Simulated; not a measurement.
Values are calculated unless marked as measured or tabulated.
All-electron atom: Pu IV in [Rn] 5f5.

Code: a radial shooting solver on a logarithmic mesh with Libxc functionals. Model: non-relativistic Kohn-Sham, AM05, spin-polarised, spherical densities, point nucleus; open shells are filled with parallel spins first (spin-orbit coupling, left out, can overturn this in heavy ions); relativity is left out, which matters for an element this heavy.

Energy parts (eV):
part                       energy
total                  -734745.45
kinetic                 734558.13
electron-nucleus      -1741092.97
Hartree                 283764.85
exchange-correlation    -11975.46

Orbitals (lengths in bohr, moments of r in powers of bohr; r(max) is where P^2 peaks):
| orbital | occ. | eigenvalue (eV) | r(max) | <r^4> |
|---|---|---|---|---|
| 1s up | 1 | -105014.0 | 0.01069 | 3.009e-07 |
| 1s down | 1 | -105014.0 | 0.01069 | 3.009e-07 |
| 2s up | 1 | -18313.86 | 0.05778 | 0.00004692 |
| 2s down | 1 | -18313.79 | 0.05778 | 0.00004692 |
| 2p up | 3 | -17735.09 | 0.04469 | 0.00002903 |
| 2p down | 3 | -17735.05 | 0.04469 | 0.00002903 |
| 3s up | 1 | -4664.780 | 0.1560 | 0.001500 |
| 3s down | 1 | -4664.047 | 0.1560 | 0.001500 |
| 3p up | 3 | -4379.819 | 0.1460 | 0.001298 |
| 3p down | 3 | -4379.139 | 0.1460 | 0.001297 |
| 3d up | 5 | -3846.540 | 0.1137 | 0.0008242 |
| 3d down | 5 | -3846.025 | 0.1137 | 0.0008240 |
| 4s up | 1 | -1205.999 | 0.3393 | 0.02865 |
| 4s down | 1 | -1205.616 | 0.3393 | 0.02862 |
| 4p up | 3 | -1073.557 | 0.3357 | 0.02932 |
| 4p down | 3 | -1073.156 | 0.3357 | 0.02929 |
| 4d up | 5 | -826.1291 | 0.3227 | 0.03014 |
| 4d down | 5 | -825.6743 | 0.3228 | 0.03009 |
| 4f up | 7 | -482.3726 | 0.2723 | 0.02991 |
| 4f down | 7 | -481.7317 | 0.2724 | 0.02981 |
| 5s up | 1 | -282.8745 | 0.6940 | 0.4948 |
| 5s down | 1 | -280.2472 | 0.6930 | 0.4907 |
| 5p up | 3 | -230.9297 | 0.7142 | 0.5959 |
| 5p down | 3 | -228.1657 | 0.7129 | 0.5908 |
| 5d up | 5 | -139.7788 | 0.7646 | 0.9613 |
| 5d down | 5 | -136.7423 | 0.7626 | 0.9561 |
| 5f up | 5 | -36.1459 | 0.9315 | 5.069 |
| 5f down | 0 | -33.1036 | 0.9285 | 5.736 |
| 6s up | 1 | -61.0531 | 1.476 | 11.62 |
| 6s down | 1 | -58.8747 | 1.490 | 12.33 |
| 6p up | 3 | -46.0586 | 1.608 | 18.07 |
| 6p down | 3 | -44.3273 | 1.629 | 19.46 |

The highest occupied level is 5f up at -36.146 eV. The spin density at the nucleus is 0.238 e/bohr^3 (1s 0.003, 2s -0.334, 3s -0.609, 4s -0.115, 5s -3.113, 6s 4.407). Spin moment in Bohr magnetons: 5. For comparison, the ionisation energy in NIST's Atomic Spectra Database is 35.0 eV (semi-empirical). In exact Kohn-Sham theory the highest level is minus the ionisation energy, but local and semilocal functionals leave it too shallow, through self-interaction and a potential that decays too fast; potentials with the right tail come closer. The electron density at the nucleus is 5.993e+05 e/bohr^3.

Timing: the calculation behind this took 0.28 s of wall time on one thread (processor not recorded).
